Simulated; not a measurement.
Gas-phase electronic energies from the program, PBE0-D4/def2-TZVP geometries. CCSD(T)/CBS is the MP2 limit (def2-TZVPP, def2-QZVPP) plus CCSD(T) − MP2 in def2-TZVPP, frozen cores. def2 core potentials past Kr. For Br, In outer-core shells are correlated without core-valence functions, which leaves a few kJ/mol of doubt a bond. Scalar relativity is left out up to krypton. One conformer a species, not always the lowest.

Reaction (redistribution): `[NH2][In]([NH2])[SH]` + `[SiH3][CH2][AlH][Br]` → `[NH2][In]([SH])[Br]` + `[NH2][AlH][CH2][SiH3]`

| level | ΔE (kJ/mol) |
| --- | --- |
| MP2/def2-TZVPP | -58.1 |
| MP2/CBS(def2) | -57.4 |

Question: What does CCSD(T)/CBS give? (Best estimate.)

Answer: The calculation gave: -58.5 kJ/mol. The listed levels differ from it by 0.4, 1.1 kJ/mol.

Largest T1 diagnostic among the species: 0.014.

In def2-TZVPP, CCSD(T) changes the Hartree–Fock value by +12.5 kJ/mol (the triples alone add +1.4 kJ/mol) and MP2 changes it by +13.5 kJ/mol.

CCSD(T)/CBS has its own doubt, a few kJ/mol and more with outer-core shells, so smaller differences from it don't rank the levels.

Wall-clock times of runs on species here (7 to 12 atoms): PBE0-D4/def2-TZVPP single point (4 runs), 1.8 to 3.6 s each; PBE0-D4/def2-TZVP vibrational analysis (3 runs), 1.7 to 2.4 min each. They ran on 4 threads of various AMD EPYC and Arm Neoverse processors (where recorded). Some hosts were shared, so the times are rough. The program was a development build.
